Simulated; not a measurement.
The numbers below are computed, except where a source is named.
All-electron atom: the gold ion Au3.5+ in [Xe] 4f14 5d(up 4.25, down 3.25) (fractional occupations, a model configuration). Code: a radial shooting solver on a logarithmic mesh with Libxc functionals. Model: scalar-relativistic Kohn-Sham, PBEsol, spin-polarised, spherical densities, finite nucleus; Fermi nuclear charge, rms radius 5.4371 fm.

Normalised radial functions P(r) = r R(r), r in bohr:

| r | 5s down | 5d up |
|---|---|---|
| 0.001289 | 0.0997 | 0.0000 |
| 0.001969 | 0.1322 | 0.0001 |
| 0.003009 | 0.1688 | 0.0002 |
| 0.004598 | 0.2026 | 0.0005 |
| 0.007026 | 0.2180 | 0.0016 |
| 0.01074 | 0.1876 | 0.0048 |
| 0.0164 | 0.0783 | 0.0141 |
| 0.02507 | -0.1169 | 0.0385 |
| 0.0383 | -0.3092 | 0.0943 |
| 0.05853 | -0.2728 | 0.1939 |
| 0.08944 | 0.1402 | 0.2986 |
| 0.1367 | 0.4823 | 0.2559 |
| 0.2088 | -0.0253 | -0.0832 |
| 0.3191 | -0.6977 | -0.4464 |
| 0.4876 | 0.0578 | -0.2177 |
| 0.7451 | 1.1779 | 0.5228 |
| 1.13 | 0.9568 | 0.9410 |
| 1.726 | 0.2616 | 0.7097 |
| 2.637 | 0.0215 | 0.2633 |
| 4.03 | 0.0003 | 0.0393 |

5s down: eigenvalue -152.15 eV, 4 radial nodes at r = 0.0198, 0.0796, 0.206, 0.479 bohr, <r> = 0.922 bohr, 90 % of the charge inside 1.32 bohr. 5d up: eigenvalue -48.071 eV, 2 radial nodes at r = 0.193, 0.559 bohr, <r> = 1.41 bohr, 90 % of the charge inside 2.11 bohr.

Time and hardware: the run behind this took 0.26 s of wall time on one thread (processor not recorded).
